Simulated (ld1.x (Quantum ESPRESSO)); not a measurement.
Be (Z = 4) PAW: all-electron and pseudo phase curves

```
Element                 : beryllium
Generator               : ld1.x (Quantum ESPRESSO) 7.5
Type                    : PAW
Functional              : PBE
Relativity              : scalar-relativistic
Frozen core             : none
Valence charge          : 4
Reference configuration : 1s2 2s2 2p0
Partial waves           : 1s (bound): rcut 0.70, rcutus 0.75 bohr; 2s (bound): rcut 0.70, rcutus 0.75 bohr; 2p (bound, empty): rcut 3.40, rcutus 4.00 bohr; 2p channel at 4.5 Ry: rcut 3.40, rcutus 4.00 bohr; 3d channel at 0.35 Ry: rcut 2.70, rcutus 3.40 bohr; 3d channel at 1 Ry: rcut 2.70, rcutus 3.40 bohr
Local potential         : all-electron potential smoothed inside 1.45 bohr (lloc = -1)
Core correction         : none
Augmentation charge     : PSQ, inside the norm-conserving radii
```

The phase is arctan(r·u′/u) with u = r·R(r), unwrapped; energies in Ry, scanned from -10 to 5 Ry. A pole is an energy at which the radial function vanishes at the test radius. The pseudo phase is shifted by a multiple of π to meet the all-electron one at the reference energy, and phase errors are pseudo minus all-electron; the curves can meet again beyond the range given. Levels narrower than the energy grid can be missing from the lists of poles.

```
channel  radius (bohr)  reference energy (Ry)  poles, all-electron      poles, pseudo  unbroken range about the reference energy with phases within 0.05 rad  phase error 1 Ry above the reference energy (rad)
      s           4.35                  -0.41    -0.29, 1.69, 4.87  -0.29, 1.69, 4.87                                                        the whole range                                             +0.000
      p           4.35                  -0.15     0.03, 1.71, 4.49  -0.06, 0.84, 4.49                                                           -0.2 to -0.1                                             -0.888
      d           4.35                   0.35           1.08, 3.40         1.08, 3.31                                                              below 1.9                                             -0.000
```

The ghost test of this file was not conclusive. Its overlap operator is not positive definite in a basis up to 400 Ry (lowest eigenvalue d -2.45), so the file is unfit for use: the generalised eigenproblem breaks down once the basis is large enough, and its test numbers describe a broken file.

Phases in the s channel:

| E (Ry) | all-electron | pseudo |
| --- | --- | --- |
| -10.00 | 1.497 | 1.497 |
| -9.76 | 1.496 | 1.496 |
| -9.52 | 1.495 | 1.495 |
| -9.28 | 1.494 | 1.494 |
| -9.04 | 1.493 | 1.493 |
| -8.80 | 1.492 | 1.492 |
| -8.56 | 1.491 | 1.491 |
| -8.32 | 1.490 | 1.490 |
| -8.08 | 1.489 | 1.489 |
| -7.84 | 1.488 | 1.488 |
| -7.60 | 1.486 | 1.486 |
| -7.36 | 1.485 | 1.485 |
| -7.12 | 1.483 | 1.483 |
| -6.88 | 1.482 | 1.482 |
| -6.64 | 1.480 | 1.480 |
| -6.40 | 1.478 | 1.478 |
| -6.16 | 1.476 | 1.476 |
| -5.92 | 1.474 | 1.474 |
| -5.68 | 1.472 | 1.472 |
| -5.44 | 1.470 | 1.470 |
| -5.20 | 1.468 | 1.468 |
| -4.96 | 1.465 | 1.465 |
| -4.72 | 1.462 | 1.462 |
| -4.48 | 1.459 | 1.459 |
| -4.24 | 1.456 | 1.456 |
| -4.00 | 1.452 | 1.452 |
| -3.76 | 1.448 | 1.448 |
| -3.52 | 1.444 | 1.444 |
| -3.28 | 1.439 | 1.439 |
| -3.04 | 1.433 | 1.433 |
| -2.80 | 1.427 | 1.427 |
| -2.56 | 1.420 | 1.420 |
| -2.32 | 1.411 | 1.411 |
| -2.08 | 1.401 | 1.401 |
| -1.84 | 1.388 | 1.388 |
| -1.60 | 1.371 | 1.371 |
| -1.36 | 1.348 | 1.348 |
| -1.12 | 1.314 | 1.314 |
| -0.88 | 1.252 | 1.252 |
| -0.64 | 1.058 | 1.058 |
| -0.40 | -1.225 | -1.224 |
| -0.16 | -1.711 | -1.711 |
| 0.08 | -1.869 | -1.869 |
| 0.32 | -2.110 | -2.110 |
| 0.56 | -2.927 | -2.927 |
| 0.80 | -4.138 | -4.138 |
| 1.04 | -4.475 | -4.475 |
| 1.28 | -4.603 | -4.603 |
| 1.52 | -4.675 | -4.675 |
| 1.76 | -4.726 | -4.726 |
| 2.00 | -4.772 | -4.772 |
| 2.24 | -4.821 | -4.821 |
| 2.48 | -4.887 | -4.887 |
| 2.72 | -5.005 | -5.005 |
| 2.96 | -5.348 | -5.347 |
| 3.20 | -6.767 | -6.765 |
| 3.44 | -7.480 | -7.480 |
| 3.68 | -7.655 | -7.655 |
| 3.92 | -7.732 | -7.732 |
| 4.16 | -7.777 | -7.777 |
| 4.40 | -7.809 | -7.809 |
| 4.64 | -7.833 | -7.833 |
| 4.88 | -7.855 | -7.854 |

Cost: the run behind this took 0.91 s of wall time on one thread (processor not recorded).
